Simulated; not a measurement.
Results of a calculation; reference values are marked as such.
All-electron atom: the vanadium ion V4+ in [Ne] 3s1.75 3p6 3d1 4d0.25 (fractional occupations, a model configuration).

Code: a radial shooting solver on a logarithmic mesh with Libxc functionals. Model: Dirac Kohn-Sham, LDA (Slater exchange, Perdew-Wang correlation), spin-unpolarised, spherical densities, point nucleus; open shells fill j = l - 1/2 first.

Energy parts (hartree):
total: -942.54981
kinetic: 952.32226
electron-nucleus: -2206.45909
Hartree: 353.01086
exchange-correlation: -41.42384

Orbitals (lengths in bohr, moments of r in powers of bohr):
| orbital | occ. | eigenvalue (hartree) | <1/r> | <r^2> | <r> |
|---|---|---|---|---|---|
| 1s1/2 | 2 | -198.8273 | 22.80 | 0.005959 | 0.06657 |
| 2s1/2 | 2 | -24.32900 | 4.801 | 0.1128 | 0.3088 |
| 2p1/2 | 2 | -20.88937 | 4.744 | 0.09161 | 0.2725 |
| 2p3/2 | 4 | -20.62926 | 4.678 | 0.09335 | 0.2753 |
| 3s1/2 | 1.75 | -4.62643 | 1.539 | 0.9711 | 0.9198 |
| 3p1/2 | 2 | -3.67137 | 1.434 | 1.071 | 0.9582 |
| 3p3/2 | 4 | -3.63698 | 1.421 | 1.086 | 0.9651 |
| 3d3/2 | 1 | -2.14137 | 1.185 | 1.364 | 1.059 |
| 3d5/2 | 0 | -2.13757 | 1.183 | 1.368 | 1.061 |
| 4d3/2 | 0.25 | -0.86771 | 0.4330 | 10.97 | 3.101 |
| 4d5/2 | 0 | -0.86701 | 0.4326 | 10.99 | 3.104 |

The highest occupied level is 4d3/2 at -23.612 eV. The configuration is held as typed, so some empty levels lie below it. The density falls to 0.001 e/bohr^3 at r = 3.01 bohr. Summed over all electrons, <r^2> = 13.09 bohr^2, which gives a Langevin (diamagnetic) susceptibility term of -10.4 x 10^-6 cm^3/mol.

Run on one thread of a shared host, so times are rough (Arm Neoverse V2): 0.08 s of CPU time, 0.08 s wall, 14 iterations on 2476 mesh points.
